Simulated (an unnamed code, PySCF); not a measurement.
Si(CCH)(Cl)(Me)2 (C4H7ClSi), SMILES C#C[Si](C)(C)Cl. Atoms are numbered in the order given.

```xyz
13

C     -0.6835     2.8032     0.0000
C     -0.2895     1.6514     0.0000
Si     0.3424    -0.0736     0.0000
C      1.3235    -0.3879    -1.5593
C      1.3235    -0.3879     1.5593
Cl    -1.3143    -1.3532     0.0000
H     -1.0369     3.8184     0.0000
H      0.7037    -0.2080    -2.4508
H      2.1965     0.2836    -1.6023
H      1.6802    -1.4296    -1.5880
H      1.6802    -1.4296     1.5880
H      2.1965     0.2836     1.6023
H      0.7037    -0.2080     2.4508
```

Coordinates come from a B3LYP-D3(BJ)/def2-SVP optimisation.

Two levels are set side by side: PBE-D3(BJ)/def2-SVP (unnamed code) and B3LYP-D3(BJ)/def2-SVP (unnamed code). Each level has its own optimised geometry; the coordinates shown are those of the second. Frequencies come from the Hessian of PySCF at each geometry. Differences are taken from unrounded values.

| quantity | B3LYP-D3(BJ) | PBE-D3(BJ) | PBE-D3(BJ) minus B3LYP-D3(BJ) |
|---|---|---|---|
| mean bond length (Å) | 1.381 | 1.388 | 0.007 |
| bond C1–C2 (Å) | 1.217 | 1.229 | 0.012 |
| bond C2–Si3 (Å) | 1.837 | 1.841 | 0.004 |
| bond Si3–C4 (Å) | 1.869 | 1.875 | 0.007 |
| bond Si3–C5 (Å) | 1.869 | 1.875 | 0.007 |
| bond Si3–Cl6 (Å) | 2.093 | 2.098 | 0.004 |
| bond C1–H7 (Å) | 1.075 | 1.083 | 0.008 |
| bond C4–H8 (Å) | 1.101 | 1.108 | 0.007 |
| bond C4–H9 (Å) | 1.102 | 1.109 | 0.007 |
| bond C4–H10 (Å) | 1.101 | 1.109 | 0.007 |
| bond C5–H11 (Å) | 1.101 | 1.109 | 0.007 |
| bond C5–H12 (Å) | 1.102 | 1.109 | 0.007 |
| bond C5–H13 (Å) | 1.101 | 1.108 | 0.007 |
| highest harmonic wavenumber (cm⁻¹) | 3455 | 3390 | -66 |
| mean harmonic wavenumber (cm⁻¹) | 1260 | 1228 | -33 |
| zero-point energy (kcal/mol) | 59.46 | 57.92 | -1.54 |

GGA bonds tend to be longer and softer than those of functionals with exact exchange. Differences between two approximate levels are no errors against the true value.
